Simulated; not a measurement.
All-electron atom: Ge V in [Ne] 3s2 3p5 3d10 4s1 (not the ground configuration). All-electron calculation, scalar-relativistic Kohn-Sham, SOGGA, spin-polarised, spherical densities, finite nucleus; open shells are filled with parallel spins first; Fermi nuclear charge, rms radius 4.0742 fm. Program: a radial shooting solver on a logarithmic mesh with Libxc functionals.

Local quantities along the radius. ELF = 1/(1 + alpha^2) is the electron localisation function; alpha = (tau - tau_W)/tau_unif compares the Pauli kinetic energy density with that of the uniform gas (summed over spins). tau is taken from the large components.

r (bohr)    ELF    alpha
0.00303   1.000  0.01881
0.003946  1.000  0.01999
0.005138  1.000  0.02191
0.00669   0.999  0.02491
0.008711  0.999  0.02965
0.01125   0.999  0.03709
0.01465   0.997  0.05020
0.01908   0.994  0.07446
0.02484   0.985   0.1237
0.03235   0.948   0.2340
0.04212   0.802   0.4967
0.05485   0.477    1.047
0.07085   0.290    1.565
0.09226   0.389    1.254
0.1201    0.665   0.7101
0.1564    0.795   0.5071
0.2037    0.704   0.6491
0.2652    0.339    1.396
0.3454    0.272    1.635
0.4461    0.581   0.8489
0.5809    0.747   0.5825
0.7564    0.693   0.6663
0.985     0.446    1.115
1.283     0.204    1.977
1.67      0.227    1.843
2.175     0.499    1.002
2.809     0.708   0.6417
3.658     0.709   0.6414
4.763     0.412    1.195

On this mesh the ELF has minima near r = 0.071, 0.30, 1.5 bohr, which separate the shells, and maxima near 0.16 (0.80), 0.58 (0.75), 3.2 (0.74).

Time and hardware: the calculation behind this needed 0.26 s of wall time on one thread (processor not recorded).
